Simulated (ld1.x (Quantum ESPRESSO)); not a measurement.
# Logarithmic derivatives: californium, RRKJ

Cf (Z = 98), norm-conserving RRKJ (Kleinman–Bylander form), made with ld1.x (Quantum ESPRESSO) 7.5 (LDA (PZ), fully relativistic). Core [Xe] 4f14 5d10, reference 5f10 6s2 6p6 6d0 7s2 7p0. Waves: 6s (bound): rc 2.25 bohr; 6d (bound, empty): rc 0.75 bohr; 5f (bound): rc 1.45 bohr; 6p (bound): rc 2.45 bohr. Local part: the p channel. Core correction: none.

Open shells are filled in proportion to 2j + 1 (rel_dist='average').

Occupied shells without a wave of their own: 7s. They enter only through the test configuration that unscreens the potential.

The phase is arctan(r·u′/u) with u = r·R(r), unwrapped; energies in Ry, scanned from -6 to 5 Ry. A pole is an energy at which the radial function vanishes at the test radius. The pseudo phase is shifted by a multiple of π to meet the all-electron one at the reference energy, and phase errors are pseudo minus all-electron; the curves can meet again beyond the range given. Levels narrower than the energy grid can be missing from the lists of poles. n/a: not evaluated, since a narrow level or a reset projector energy made the automatic matching unsafe.

For each channel, where are the poles, and over which energies does the pseudopotential scatter like the atom?

```
channel  radius (bohr)  reference energy (Ry)  poles, all-electron  poles, pseudo  unbroken range about the reference energy with phases within 0.05 rad  phase error 1 Ry above the reference energy (rad)
      s           2.64                  -4.13          -4.04, 3.71    -4.01, 1.44                                       not even at the reference energy                                             -0.006
   p1/2           2.64                  -2.53                -2.32    -1.44, 4.57                                       not even at the reference energy                                             -2.906
   p3/2           2.64                  -1.58                -1.08    -1.44, 4.57                                       not even at the reference energy                                             -0.078
   d3/2           2.64                  -0.09                 1.43    -3.73, 1.50                                       not even at the reference energy                                             +0.013
   d5/2           2.64                  -0.06                 1.65           1.72                                                                    n/a                                                n/a
   f5/2           2.64                  -0.37                -0.26          -0.23                                       not even at the reference energy                                             -0.000
   f7/2           2.64                  -0.25                -0.12          -0.09                                       not even at the reference energy                                             -0.001
```

A Bessel basis up to 400 Ry misses an occupied level by 0.99 Ry, so cutoffs and ghosts were not judged. The potential misses its own reference levels by up to 9.7 eV, so it is not fit for use. The 6d radius (0.75 bohr) lies inside the outermost node of the all-electron wave (0.95 bohr), which a nodeless pseudo-wave cannot match soundly.

Phases in the d5/2 channel:

```tsv
E (Ry)	all-electron	pseudo
-6.00	1.412	4.552
-5.48	1.404	4.543
-4.96	1.394	4.530
-4.44	1.383	1.441
-3.92	1.370	1.377
-3.40	1.353	1.357
-2.88	1.330	1.335
-2.36	1.300	1.304
-1.84	1.254	1.259
-1.32	1.176	1.183
-0.80	1.011	1.025
-0.28	0.480	0.531
0.24	-0.836	-0.782
0.76	-1.338	-1.321
1.28	-1.504	-1.493
1.80	-1.592	-1.582
2.32	-1.656	-1.645
2.84	-1.716	-1.701
3.36	-1.786	-1.763
3.88	-1.889	-1.847
4.40	-2.090	-1.993
4.92	-2.644	-2.336
```

Cost: the calculation behind this took 9.8 s on one thread (processor not recorded).
